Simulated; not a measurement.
Fm VI, 95 electrons, occupied as [Rn] 5f9. Method: scalar-relativistic Kohn-Sham, PBE, spin-polarised, spherical densities, finite nucleus; open shells are filled with parallel spins first (spin-orbit coupling, left out, can overturn this in heavy ions); Fermi nuclear charge, rms radius 5.89 fm (estimated from 0.836 A^(1/3) + 0.57 fm); computed with a radial shooting solver on a logarithmic mesh with Libxc functionals.

Local quantities along the radius. ELF = 1/(1 + alpha^2) is the electron localisation function; alpha = (tau - tau_W)/tau_unif compares the Pauli kinetic energy density with that of the uniform gas (summed over spins); r v_xc is r times the local exchange-correlation potential of spin up (hartree bohr); -r V(r) is the screened charge that the Kohn-Sham potential of spin up presents (atomic units); s = |grad rho|/(2 (3 pi^2)^(1/3) rho^(4/3)) is the reduced gradient. tau is taken from the large components.

| r (bohr) | ELF | alpha | r v_xc | -r V(r) | s |
|---|---|---|---|---|---|
| 0.0008962 | 1.000 | 0.01855 | -0.1773 | 99.39 | 0.9981 |
| 0.001205 | 1.000 | 0.02220 | -0.2023 | 99.15 | 0.8758 |
| 0.001607 | 0.999 | 0.02749 | -0.2332 | 98.84 | 0.7882 |
| 0.002143 | 0.999 | 0.03577 | -0.2708 | 98.43 | 0.7283 |
| 0.002859 | 0.998 | 0.04955 | -0.3144 | 97.89 | 0.6936 |
| 0.003844 | 0.994 | 0.07521 | -0.3632 | 97.17 | 0.6830 |
| 0.005126 | 0.985 | 0.1246 | -0.4113 | 96.26 | 0.6963 |
| 0.006837 | 0.949 | 0.2307 | -0.4547 | 95.10 | 0.7289 |
| 0.00912 | 0.819 | 0.4706 | -0.4884 | 93.63 | 0.7612 |
| 0.01216 | 0.527 | 0.9477 | -0.5115 | 91.76 | 0.7276 |
| 0.01635 | 0.338 | 1.400 | -0.5371 | 89.35 | 0.5324 |
| 0.02181 | 0.443 | 1.122 | -0.6272 | 86.48 | 0.3188 |
| 0.02909 | 0.681 | 0.6840 | -0.7718 | 83.00 | 0.2958 |
| 0.0388 | 0.739 | 0.5938 | -0.8740 | 78.77 | 0.3991 |
| 0.05217 | 0.515 | 0.9708 | -0.8946 | 73.61 | 0.4748 |
| 0.06958 | 0.355 | 1.347 | -0.9222 | 67.78 | 0.2967 |
| 0.0928 | 0.607 | 0.8046 | -1.138 | 61.30 | 0.2100 |
| 0.1238 | 0.673 | 0.6976 | -1.248 | 54.13 | 0.3748 |
| 0.1651 | 0.347 | 1.372 | -1.164 | 46.48 | 0.3860 |
| 0.2219 | 0.530 | 0.9417 | -1.372 | 38.57 | 0.1561 |
| 0.296 | 0.707 | 0.6438 | -1.525 | 31.13 | 0.3534 |
| 0.3948 | 0.385 | 1.265 | -1.301 | 24.44 | 0.5400 |
| 0.5266 | 0.443 | 1.121 | -1.332 | 18.74 | 0.2596 |
| 0.708 | 0.627 | 0.7721 | -1.485 | 13.82 | 0.3838 |
| 0.9443 | 0.458 | 1.089 | -1.394 | 10.15 | 0.5005 |
| 1.259 | 0.520 | 0.9612 | -1.306 | 7.803 | 0.5633 |
| 1.68 | 0.556 | 0.8929 | -1.087 | 6.474 | 0.9683 |
| 2.24 | 0.267 | 1.657 | -0.6968 | 5.750 | 2.149 |
| 3.012 | 0.020 | 6.964 | -0.4837 | 5.487 | 6.467 |
| 4.018 | 0.000 | 72.29 | -0.1761 | 5.176 | 28.34 |

On this mesh the ELF has minima near r = 0.016, 0.070, 0.17, 0.46, 1.1 bohr, which separate the shells, and maxima near 0.034 (0.74), 0.11 (0.70), 0.30 (0.71), 0.71 (0.63), 1.5 (0.57).

Cost: the calculation behind this took 0.35 s (wall time) on one thread (processor not recorded).
